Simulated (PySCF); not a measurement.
Intended: CH7InO3 (SMILES O.[CH3][In]([OH])[OH]), singlet, at a GFN2-xTB geometry (such geometries of metal compounds can be far from the true shape) (all electrons, no relativity), CASSCF(4,3)/STO-3G in PySCF.

PySCF was given this input:
```python
from pyscf import gto, scf, mcscf
import numpy

mol = gto.Mole()
mol.atom = '''
    In    0.17174415    0.13020749   -0.01096237
    C     1.77829177   -0.05445207   -1.51035220
    H     2.25512051   -1.01499797   -1.36499878
    H     2.50057375    0.74692266   -1.39449254
    H     1.31738552   -0.00592254   -2.48833537
    O     0.26203822   -0.61482365    1.82991225
    H     1.00853819   -0.36530786    2.36698405
    O    -1.37297377    1.37218340   -0.16480947
    H    -1.18082041    2.29526180   -0.30245354
    O    -1.56127647   -1.43109611   -0.14755105
    H    -2.18713645   -0.69333448   -0.14746308
    H    -1.42117927   -1.62618513    0.78961489
'''
mol.basis = 'sto-3g'
mol.verbose = 4
mol.build()

mf = scf.RHF(mol)
mf.kernel()
mc = mcscf.CASSCF(mf, 4, 3)
mc.fix_spin_(ss=0.0)
mc.kernel()
occ = numpy.linalg.eigvalsh(mc.fcisolver.make_rdm1(mc.ci, mc.ncas, mc.nelecas))[::-1]
ss = mc.fcisolver.spin_square(mc.ci, mc.ncas, mc.nelecas)[0]
print('natural occupations', occ.round(4), ' <S^2>', round(ss, 4))
```

It wrote (shortened):

```
initial guess = minao
damping factor = 0
level_shift factor = 0
DIIS = <class 'pyscf.scf.diis.CDIIS'>
diis_start_cycle = 1
diis_space = 8
diis_damp = 0
SCF conv_tol = 1e-09
SCF conv_tol_grad = None
SCF max_cycles = 50
direct_scf = True
direct_scf_tol = 1e-13
Set gradient conv threshold to 3.16228e-05
Initial guess from minao.
init E= -5930.409557623
  HOMO = -0.576248141649405  LUMO = -0.237852576896994  gap/eV = 9.20821
cycle= 1 E= -5945.63734077926  delta_E= -15.2  |g|= 0.761  |ddm|= 3.88
  HOMO = -0.0794985317100726  LUMO = 0.381663438610367  gap/eV = 12.54886
cycle= 2 E= -5945.87826054008  delta_E= -0.241  |g|= 0.206  |ddm|= 1.42
  HOMO = -0.233587637134393  LUMO = 0.343174537645313  gap/eV = 15.69450
cycle= 3 E= -5945.89561664857  delta_E= -0.0174  |g|= 0.0484  |ddm|= 0.366
  HOMO = -0.250313102624037  LUMO = 0.325546236832519  gap/eV = 15.66993
cycle= 4 E= -5945.89705468831  delta_E= -0.00144  |g|= 0.0103  |ddm|= 0.112
  HOMO = -0.250345195966133  LUMO = 0.324017095026572  gap/eV = 15.62919
cycle= 5 E= -5945.89712600011  delta_E= -7.13e-05  |g|= 0.0025  |ddm|= 0.0258
  HOMO = -0.250638554239923  LUMO = 0.324162800771365  gap/eV = 15.64114
cycle= 6 E= -5945.89713146612  delta_E= -5.47e-06  |g|= 0.000838  |ddm|= 0.00735
  HOMO = -0.250592567165434  LUMO = 0.32416988992887  gap/eV = 15.64008
cycle= 7 E= -5945.89713215598  delta_E= -6.9e-07  |g|= 0.000142  |ddm|= 0.00322
  HOMO = -0.250589309830236  LUMO = 0.324172257532458  gap/eV = 15.64006
cycle= 8 E= -5945.89713217913  delta_E= -2.32e-08  |g|= 4.09e-05  |ddm|= 0.000575
  HOMO = -0.250580117057078  LUMO = 0.324172837741899  gap/eV = 15.63982
cycle= 9 E= -5945.89713218087  delta_E= -1.74e-09  |g|= 1.11e-05  |ddm|= 0.000153
  HOMO = -0.250579808429624  LUMO = 0.324173307327187  gap/eV = 15.63983
cycle= 10 E= -5945.89713218102  delta_E= -1.5e-10  |g|= 3.11e-06  |ddm|= 4.29e-05
  HOMO = -0.250579573412826  LUMO = 0.324173122146949  gap/eV = 15.63982
Extra cycle  E= -5945.89713218101  delta_E= 1.46e-11  |g|= 1.44e-06  |ddm|= 7.63e-06
converged SCF energy = -5945.89713218101
Traceback (most recent call last):
  File "input.py", line 27, in <module>
  File "site-packages/pyscf/mcscf/mc1step.py", line 870, in kernel
  File "site-packages/pyscf/mcscf/casci.py", line 875, in check_sanity
  File "site-packages/pyscf/mcscf/casci.py", line 825, in ncore
AssertionError
```

### Question
Diagnose this run.

### Answer
The numbers of orbitals and electrons are swapped; PySCF takes orbitals first. The run stops with an error: `AssertionError`. Mend: CASSCF(mf, 3, 4).
```diff
 mf.kernel()
-mc = mcscf.CASSCF(mf, 4, 3)
+mc = mcscf.CASSCF(mf, 3, 4)
 mc.fix_spin_(ss=0.0)
```
The mended run converges to -5945.91121 Eh.
